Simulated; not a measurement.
Task: Charge is removed step by step from the 3s level of the neodymium ion Nd2+, starting from [Xe] 4f4. Calculated with a radial shooting solver on a logarithmic mesh with Libxc functionals: scalar-relativistic Kohn-Sham, BLYP, spin-unpolarised, spherical densities, point nucleus. At the starting occupation the eigenvalue is -1535.7 eV. Estimate the energy to remove one whole electron from this level, the eigenvalue at the end, and how far E(n) bends from a straight line.

Result: Delta-SCF 1557.8 eV; final eigenvalue -1583.3 eV; the deviation from the straight line is -5.959 eV at 0.5 electron removed, the largest on the grid computed. Slater's transition state (half an electron removed) gives 1559.0 eV. Integrating minus the eigenvalue over the occupation (Janak's theorem) gives 1559.1 eV. In this scalar-relativistic scheme the density is built from large components alone, so the theorem holds only approximately. The mean slope of the eigenvalue, de/dn, is 47.6 eV per electron.

Time and hardware: 5 timed runs behind this took 0.13 s of wall time each, on one thread (processor not recorded).
